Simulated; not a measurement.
Geometry (Å), basis def2-TZVP:
```xyz
3

Si    -0.01470    -0.50408    -0.01115
O     -0.14848     1.01907     0.01640
H      1.39361    -1.09539     0.02494
```

Output of a run of the program:

```
WARN dft: RAYON_NUM_THREADS=1 ignored (pool sized by the plan → 1); use --threads N
Functional definition: r2SCAN
integrals: 0.01 GiB planned
447 factors; their error is unknown
mean field: 0.18 GiB planned
mean field evaluation 1: about -9929.7181 eV, gradient 4.9e1 eV
mean field evaluation 2: about -9784.0569 eV, gradient 1.4e2 eV
mean field evaluation 4: about -9938.4483 eV, gradient 9.4e0 eV
mean field evaluation 8: about -9938.9179 eV, gradient 5.9e-2 eV
mean field evaluation 16: about -9938.9114 eV, gradient 6.1e-5 eV
mean field -9938.91137568 eV, -365.2482562201 hartree, gradient 6.5e-5 eV, S^2 0.759383; 0 other end points of the search recorded, 0 dependent functions left out
the calculation of the forces begins
reference -9938.91138640 eV, -365.2482566142 hartree; 12, 11 occupied and 62, 63 virtual orbitals, 447 factors
relax step   1: F+E_penalty+E_count = -9938.91137568 eV  Δ(F+E_penalty+E_count) = +0.000e0 eV  max|allowed force component| = 3.706e-2 eV/Å  Δτ_max = 0.0000 Å  (35 SCF iters, accepted)
these checks for a lower state are left out or cut short: starts, cluster_reference, orbital_swaps, neighbouring_geometries, increment
integrals: 0.01 GiB planned
447 factors; their error is unknown
mean field: 0.18 GiB planned
mean field -9938.91172484 eV, -365.2482690516 hartree, gradient 1.8e-5 eV, S^2 0.759344; 0 other end points of the search recorded, 0 dependent functions left out
the calculation of the forces begins
reference -9938.91173557 eV, -365.2482694460 hartree; 12, 11 occupied and 62, 63 virtual orbitals, 447 factors
relax step   2: F+E_penalty+E_count = -9938.91172484 eV  Δ(F+E_penalty+E_count) = -3.492e-4 eV  max|allowed force component| = 2.368e-2 eV/Å  Δτ_max = 0.0046 Å  (39 SCF iters, accepted)
these checks for a lower state are left out or cut short: starts, cluster_reference, orbital_swaps, neighbouring_geometries, increment
integrals: 0.01 GiB planned
447 factors; their error is unknown
mean field: 0.18 GiB planned
mean field evaluation 32: about -9938.9118 eV, gradient 1.7e-5 eV
mean field -9938.91181401 eV, -365.2482723283 hartree, gradient 1.6e-5 eV, S^2 0.759307; 0 other end points of the search recorded, 0 dependent functions left out
the calculation of the forces begins
reference -9938.91182474 eV, -365.2482727229 hartree; 12, 11 occupied and 62, 63 virtual orbitals, 447 factors
relax step   3: F+E_penalty+E_count = -9938.91181401 eV  Δ(F+E_penalty+E_count) = -8.916e-5 eV  max|allowed force component| = 9.163e-3 eV/Å  Δτ_max = 0.0036 Å  (39 SCF iters, accepted)
these checks for a lower state are left out or cut short: starts, cluster_reference, orbital_swaps, neighbouring_geometries, increment
integrals: 0.01 GiB planned
447 factors; their error is unknown
mean field: 0.18 GiB planned
mean field -9938.91181471 eV, -365.2482723542 hartree, gradient 2.4e-5 eV, S^2 0.759306; 0 other end points of the search recorded, 0 dependent functions left out
the calculation of the forces begins
reference -9938.91182545 eV, -365.2482727488 hartree; 12, 11 occupied and 62, 63 virtual orbitals, 447 factors
relax step   4: F+E_penalty+E_count = -9938.91181471 eV  Δ(F+E_penalty+E_count) = -7.052e-7 eV  max|allowed force component| = 3.252e-3 eV/Å  Δτ_max = 0.0001 Å  (27 SCF iters, accepted)
these checks for a lower state are left out or cut short: starts, cluster_reference, orbital_swaps, neighbouring_geometries, increment
integrals: 0.01 GiB planned
447 factors; their error is unknown
mean field: 0.18 GiB planned
mean field -9938.91181481 eV, -365.2482723579 hartree, gradient 2.2e-5 eV, S^2 0.759305; 0 other end points of the search recorded, 0 dependent functions left out
the calculation of the forces begins
reference -9938.91182555 eV, -365.2482727526 hartree; 12, 11 occupied and 62, 63 virtual orbitals, 447 factors
relax step   5: F+E_penalty+E_count = -9938.91181481 eV  Δ(F+E_penalty+E_count) = -1.013e-7 eV  max|allowed force component| = 4.775e-7 eV/Å  Δτ_max = 0.0000 Å  (26 SCF iters, accepted)
integrals: 0.01 GiB planned
447 factors; their error is unknown
mean field: 0.18 GiB planned
mean field evaluation 64: about -9938.9118 eV, gradient 2.1e-5 eV
mean field -9938.91181481 eV, -365.2482723579 hartree, gradient 2.1e-5 eV, S^2 0.759305; 1 other end points of the search recorded, 0 dependent functions left out
the calculation of the forces begins
reference -9938.91182555 eV, -365.2482727526 hartree; 12, 11 occupied and 62, 63 virtual orbitals, 447 factors
Total energy: -9938.91182555 eV, -365.2482727526 hartree
Atom 0 at    -0.009068    -0.499430    -0.010862 Å, force     0.000000     0.000000     0.000000 eV/Å
Atom 1 at    -0.155726     1.022397     0.016223 Å, force    -0.000000    -0.000000    -0.000000 eV/Å
Atom 2 at     1.395225    -1.103368     0.024832 Å, force    -0.000000     0.000000     0.000000 eV/Å
Dipole moment:     0.117061    -0.646689    -0.009621 e Å
```

Problem. Write an input that produces this run.

Solution. One answer among several that fit: 
Input:
```yaml
crystal:
  periodic: [false, false, false]
  atoms:
    - {symbol: Si, position_ang: [-0.01469801, -0.50408292, -0.01115471]}
    - {symbol: O, position_ang: [-0.14847962, 1.01906834, 0.01640263]}
    - {symbol: H, position_ang: [1.39360918, -1.09538579, 0.02494486]}
basis:
  gaussian:
    orbitals: def2-TZVP
hamiltonian:
  xc: {name: r2SCAN}
magnetization: {spin_polarized: true, initial_magnetization: 1}
relax: {f_tol: 0.003, max_steps: 100}
```
